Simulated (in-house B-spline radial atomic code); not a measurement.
Ionisation energies along the 66-electron series, configuration [Kr] 4d10 4f14 5s2 5p4, as differences of self-consistent energies. NIST's values go from ground level to ground level; the uncertainty of those that are theory runs from under 0.1 % in few-electron ions to several per cent in heavy many-electron ones. Computed with a radial B-spline atomic code at the basis-set limit: non-relativistic Hartree-Fock, average of the configuration, point nuclei.

This level leaves out relativity, spin-orbit splitting included, which matters for heavy ions.

```
  ion     configuration after  ionisation energy (eV)  IE/(q+1)² (eV)  -ε less Coulomb ΔSCF (eV)  tabulated value (eV)  computed minus tabulated (eV)
  W8+  [Kr] 4d10 4f14 5s2 5p3                   156.5          1.9315                    0.55324                 160.2                           -3.7
 Re9+  [Kr] 4d10 4f14 5s2 5p3                   180.4          1.8044                    0.53516                   187                           -6.6
Os10+  [Kr] 4d10 4f14 5s2 5p3                   205.7          1.6999                    0.52097                   213                           -7.3
Ir11+  [Kr] 4d10 4f14 5s2 5p3                   232.2          1.6125                    0.50968                   240                           -7.8
Pt12+  [Kr] 4d10 4f14 5s2 5p3                   259.9           1.538                    0.50059                   269                           -9.1
Au13+  [Kr] 4d10 4f14 5s2 5p3                       ?               ?                          ?                     ?                              ?
Hg14+  [Kr] 4d10 4f14 5s2 5p3                       ?               ?                          ?                     ?                              ?
Tl15+  [Kr] 4d10 4f14 5s2 5p3                   350.3          1.3685                    0.48225                   366                          -15.7
Pb16+  [Kr] 4d10 4f14 5s2 5p3                   382.8          1.3247                    0.47819                   401                          -18.2
Bi17+  [Kr] 4d10 4f14 5s2 5p3                       ?               ?                          ?                     ?                              ?
Po18+  [Kr] 4d10 4f14 5s2 5p3                   451.4          1.2504                    0.47209                   473                          -21.6
At19+  [Kr] 4d10 4f14 5s2 5p3                   487.4          1.2185                    0.46983                   510                          -22.6
Rn20+  [Kr] 4d10 4f14 5s2 5p3                   524.6          1.1895                    0.46798                   550                          -25.4
Fr21+  [Kr] 4d10 4f14 5s2 5p3                   562.9          1.1629                    0.46647                   590                          -27.1
```

Fill in the row of Au13+.

ionisation energy (eV): 288.9; IE/(q+1)² (eV): 1.4738; -ε less Coulomb ΔSCF (eV): 0.49322; tabulated value (eV): 299; computed minus tabulated (eV): -10.1.

Fill in the row of Hg14+.

ionisation energy (eV): 319.0; IE/(q+1)² (eV): 1.4178; -ε less Coulomb ΔSCF (eV): 0.48719; tabulated value (eV): 332; computed minus tabulated (eV): -13.0.

Fill in the row of Bi17+.

ionisation energy (eV): 416.5; IE/(q+1)² (eV): 1.2856; -ε less Coulomb ΔSCF (eV): 0.47485; tabulated value (eV): 436; computed minus tabulated (eV): -19.5.

Cost: 28 timed runs behind this took 0.07 to 0.26 s of wall time each (median 0.12 s), on one thread (processor not recorded).
